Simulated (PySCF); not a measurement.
H4Al2F4N2, singlet, geometry from GFN2-xTB (such geometries of metal compounds can be far from the true shape). Base run: TPSS/3-21G (PySCF).

Geometry (Å):
```xyz
12

Al     1.3396    -0.0375    -0.0229
Al    -1.3396     0.0375     0.0229
N      0.0390     1.4030    -0.0200
H      0.0417     2.0017    -0.8448
H      0.0702     2.0242     0.7873
F      2.1269    -0.0388     1.4199
F      2.0759    -0.0790    -1.4918
N     -0.0390    -1.4030     0.0200
H     -0.0702    -2.0242    -0.7873
H     -0.0417    -2.0017     0.8448
F     -2.0759     0.0790     1.4918
F     -2.1269     0.0388    -1.4199
```
Charge 0, spin multiplicity 1.
All else is at PySCF's defaults.
Base energy -991.26250 Eh.

Variants of this job, named by their change:

| change | ΔE vs base (µEh) | grid points | electrons on the grid |
|---|---|---|---|
| base | 0.0 | 162448 | 79.99998 |
| small_rho_cutoff = 0 | 0.0 | 162448 | 79.99998 |
| grids.atom_grid = (50, 194) | 428 | 78600 | 79.99999 |
| grids.level = 4 | -12.6 | 291312 | 79.99999 |
| grids.radi_method = delley | 3.4 | 171712 | 79.99998 |
| grids.level = 1 | 394 | 54032 | 80.00006 |
| grids.radi_method = gauss_chebyshev | 3.5 | 158752 | 79.99998 |
| grids.atom_grid = (75, 302) | -164 | 171504 | 80.00013 |
| grids.level = 7 | -27.6 | 898512 | 80.00000 |
| grids.radi_method = mura_knowles | 3.9 | 153640 | 79.99998 |
| grids.level = 5 | -25.9 | 440000 | 80.00000 |
